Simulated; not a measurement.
Geometry (Å), basis def2-QZVPP:
```xyz
4

C     -0.03657    -0.45072    -0.08291
F     -0.12061    -1.30458     0.93195
Cl    -1.43146     0.54753    -0.25058
Cl     1.50822     0.30221    -0.21354
```

Output of a run of the program:

```
Functional definition: PBE0
integrals: 0.18 GiB planned
1086 factors; their error is unknown
mean field: 1.86 GiB planned
mean field evaluation 1: about -28787.7012 eV, gradient 1.6e1 eV
mean field evaluation 2: about -28787.1085 eV, gradient 2.2e1 eV
mean field evaluation 4: about -28788.5760 eV, gradient 8.9e-1 eV
mean field evaluation 8: about -28788.6118 eV, gradient 2.5e-1 eV
mean field evaluation 16: about -28788.6119 eV, gradient 4.5e-5 eV
mean field -28788.61187849 eV, -1057.9619729125 hartree, gradient 1.3e-5 eV, S^2 0.754329; 0 other end points of the search recorded, 0 dependent functions left out
reference -28788.61190463 eV, -1057.9619738733 hartree; 25, 24 occupied and 229, 230 virtual orbitals, 1086 factors
Total energy: -28788.61190463 eV, -1057.9619738733 hartree
```

Task: Write an input that produces this run.

Result: Several could match; the one computed here: 
Input:
```yaml
crystal:
  periodic: [false, false, false]
  atoms:
    - {symbol: C, position_ang: [-0.03656811, -0.45071943, -0.08291141]}
    - {symbol: F, position_ang: [-0.12060882, -1.30458171, 0.93195011]}
    - {symbol: Cl, position_ang: [-1.43146427, 0.54752801, -0.25057898]}
    - {symbol: Cl, position_ang: [1.50822239, 0.30221034, -0.21354352]}
basis:
  gaussian:
    orbitals: def2-QZVPP.json
hamiltonian:
  xc: {name: PBE0}
magnetization: {spin_polarized: true, initial_magnetization: 1}
```
A basis named .json is the Basis Set Exchange file of that set.
